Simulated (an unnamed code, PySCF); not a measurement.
Al(Cl)2(Me)(NH3) (CH6AlCl2N), SMILES N.[CH3][Al]([Cl])[Cl] (of its parts, which are bonded in the computed structure), neutral, multiplicity 1. Atoms are numbered in the order given.

```xyz
11

Al    -0.2738     0.1998    -0.1257
Cl     1.7788     0.5072     0.4206
Cl    -1.2967    -1.2217     1.1148
C     -1.2819     1.7206    -0.8023
H     -1.5006     2.4319     0.0110
H     -2.2527     1.4202    -1.2310
H     -0.7257     2.2805    -1.5729
N      0.0600    -1.0331    -1.7162
H     -0.3461    -1.9485    -1.5104
H      1.0689    -1.1527    -1.8304
H     -0.3269    -0.7006    -2.6006
```
Charge 0, spin multiplicity 1.

Coordinates come from a PBE0-D3(BJ)/def2-SVP optimisation. The structure was generated by enumeration; whether it is a known compound was not checked.

Two levels are set side by side: PBE-D3(BJ)/def2-SVP (unnamed code) and PBE0-D3(BJ)/def2-SVP (unnamed code). Each level has its own optimised geometry; the coordinates shown are those of the second. Frequencies come from the Hessian of PySCF at each geometry. Differences are taken from unrounded values.

| quantity | PBE0-D3(BJ) |
|---|---|
| mean bond length (Å) | 1.465 |
| bond Al1–Cl2 (Å) | 2.146 |
| bond Al1–Cl3 (Å) | 2.146 |
| bond Al1–C4 (Å) | 1.946 |
| bond Al1–N8 (Å) | 2.040 |
| bond C4–H5 (Å) | 1.102 |
| bond C4–H6 (Å) | 1.103 |
| bond C4–H7 (Å) | 1.103 |
| bond N8–H9 (Å) | 1.022 |
| bond N8–H10 (Å) | 1.022 |
| bond N8–H11 (Å) | 1.021 |
| highest harmonic wavenumber (cm⁻¹) | 3621 |
| mean harmonic wavenumber (cm⁻¹) | 1267 |
| zero-point energy (kcal/mol) | 48.91 |

Q: What does PBE-D3(BJ) give, and how far is it from PBE0-D3(BJ)? (An estimate is asked for; the answer gives what the named calculation found.)

A: 
| quantity | PBE-D3(BJ) | PBE-D3(BJ) minus PBE0-D3(BJ) |
|---|---|---|
| mean bond length (Å) | 1.476 | 0.011 |
| bond Al1–Cl2 (Å) | 2.160 | 0.013 |
| bond Al1–Cl3 (Å) | 2.160 | 0.013 |
| bond Al1–C4 (Å) | 1.956 | 0.010 |
| bond Al1–N8 (Å) | 2.058 | 0.018 |
| bond C4–H5 (Å) | 1.110 | 0.008 |
| bond C4–H6 (Å) | 1.111 | 0.008 |
| bond C4–H7 (Å) | 1.111 | 0.008 |
| bond N8–H9 (Å) | 1.031 | 0.009 |
| bond N8–H10 (Å) | 1.031 | 0.009 |
| bond N8–H11 (Å) | 1.030 | 0.009 |
| highest harmonic wavenumber (cm⁻¹) | 3501 | -120 |
| mean harmonic wavenumber (cm⁻¹) | 1227 | -40 |
| zero-point energy (kcal/mol) | 47.36 | -1.56 |

Exact exchange shortens and stiffens bonds; PBE has none. Differences between two approximate levels are no errors against the true value.
